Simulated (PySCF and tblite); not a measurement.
Values are calculated unless marked as measured or tabulated.
5 regioisomers of C6H2N2S:

```csv
isomer,SMILES
A,[CH:1]#[C:2][c:3]1[n:4][s:5][cH:6][c:7]1[C:8]#[N:9]
B,[CH:1]#[C:2][c:3]1[s:4][n:5][cH:6][c:7]1[C:8]#[N:9]
C,[CH:1]#[C:2][c:3]1[cH:4][c:5]([C:6]#[N:7])[n:8][s:9]1
D,[CH:1]#[C:2][c:3]1[cH:4][c:5]([C:6]#[N:7])[s:8][n:9]1
E,[CH:1]#[C:2][c:3]1[cH:4][s:5][n:6][c:7]1[C:8]#[N:9]
```

Protocol: conformer search, at most 4 conformers an isomer, GFN2-xTB geometries, energies CAM-B3LYP/pcSseg-1 (IEF-PCM, benzene) (D3(BJ) added where defined), weights at 298.15 K with GFN2-xTB thermal terms. Programs: PySCF with density fitting and tblite.

(1) Rank the isomers by free energy at 298.15 K.

Answers

(1) 
```
isomer  ΔG (kcal/mol)  ΔE, lowest conformer  conformers  largest weight %  rms dipole (D)
     B            0.0                   0.0           1               100            3.39
     A            1.1                   1.2           1               100            3.08
     C            2.1                   2.2           1               100            6.05
     E            2.3                   2.4           1               100            5.94
     D            3.1                   3.1           1               100            3.07
```

Cost: the calculation behind this (11 atoms in its input) took 2.4 min on one thread of Intel Xeon Platinum 8488C, with a peak memory of 0.92 GiB. The host was shared, so the time is rough.
